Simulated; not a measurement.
Isoelectronic series with 86 electrons, each ion in its NIST ground configuration. Method: scalar-relativistic Kohn-Sham, PBE, spin-polarised, spherical densities, finite nucleus; open shells are filled with parallel spins first (spin-orbit coupling, left out, can overturn this in heavy ions); Fermi nuclear charge, rms radius of each element as measured or else 0.836 A^(1/3) + 0.57 fm; computed with a radial shooting solver on a logarithmic mesh with Libxc functionals. Total energies (hartree) and orbital eigenvalues (hartree) (* marks an orbital that is empty in some or all of the ions):

Rn: configuration [Rn]; E (hartree) -23547.3841; 6p* -0.28361; 6s -0.80280
Ac3+: configuration [Rn]; E (hartree) -25690.2031; 6p* -1.51585; 6s -2.28266
U6+: configuration [Rn]; E (hartree) -27954.7641; 6p* -3.16216; 6s -4.20672
Am9+: configuration [Hg] 5f3 6p3; E (hartree) -30346.5395; 6p* -5.03705; 6s -6.34086
Cf12+: configuration [Hg] 5f4 6p2; E (hartree) -32873.7722; 6p* -7.22812; 6s -8.86374
Md15+: configuration [Hg] 5f6; E (hartree) -35541.3574; 6p* -9.59397; 6s -11.59017

Time and hardware: 6 timed runs behind this needed 0.24 to 0.26 s of wall time each (median 0.25 s), on one thread (processor not recorded).
